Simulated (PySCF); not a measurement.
Electron correlation in At⁺ (astatine, charge +1)

[Xe] 4f14 5d10 6s1 6p4 7s1, high-spin 5P determinant (an excited configuration). Computed with PySCF 2.14 in aug-cc-pVTZ-PP with one added diffuse shell each of d, f type with ECP60MDF (6s5p5d3f, 67 functions), with a scalar-relativistic core potential. Frozen: 5s2 5p6 5d10; 6 electrons correlated.

MP2 pair energies summed by pair of shells (mhartree):

```tsv
pair	energy	share (%)
6p-6p	-51.64	62.0
6p-7s	-24.10	28.9
6s-6p	-7.20	8.7
6s-7s	-0.32	0.4
```

Total MP2 correlation energy: -83.26 mhartree.

Same-spin part -23.82 and opposite-spin part -59.44 mhartree; SCS-MP2 scales them by 1/3 and 6/5 to -79.27 mhartree.

Spin-orbit coupling is strong in this species, so the high-spin LS determinant is a model state.
